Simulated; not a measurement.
Rn II, configuration [Hg] 6p5. Method: Dirac Kohn-Sham, PBE, spin-unpolarised, spherical densities, point nucleus; open shells are shared between the two j in proportion to 2j + 1; computed with a radial shooting solver on a logarithmic mesh with Libxc functionals. Some entries of the table are withheld. Estimate them.

orbital,occ.,eigenvalue (eV),r(max) (bohr)
1s1/2,2,-98464.90,0.009113
2s1/2,2,-17919.39,0.05362
2p1/2,2,-17236.18,0.03889
2p3/2,4,-14484.46,0.04708
3s1/2,2,-4400.842,(1)
3p1/2,2,(2),(3)
3p3/2,4,(4),(5)
3d3/2,4,-2970.478,0.1212
3d5/2,6,-2840.237,0.1257
4s1/2,2,-1056.085,0.3379
4p1/2,2,-920.1628,0.3347
4p3/2,4,-763.7208,0.3674
4d3/2,4,-544.3985,0.3569
4d5/2,6,-515.2675,0.3666
4f5/2,6,-229.0119,0.3187
4f7/2,8,-221.9719,0.3230
5s1/2,2,-210.1487,0.7207
5p1/2,2,-160.9721,0.7491
5p3/2,4,-128.2815,0.8229
5d3/2,4,-57.9628,(6)
5d5/2,6,-53.5372,(7)
6s1/2,2,-30.6048,1.642
6p1/2,1.66667,-18.8358,1.860
6p3/2,3.33333,-14.8770,2.094

Answer. 
(1) 3s1/2 r(max) (bohr): 0.1510
(2) 3p1/2 eigenvalue (eV): -4092.032
(3) 3p1/2 r(max) (bohr): 0.1403
(4) 3p3/2 eigenvalue (eV): -3469.626
(5) 3p3/2 r(max) (bohr): 0.1568
(6) 5d3/2 r(max) (bohr): 0.9206
(7) 5d5/2 r(max) (bohr): 0.9474

The calculation behind this took 0.18 s of wall time on one thread (processor not recorded).
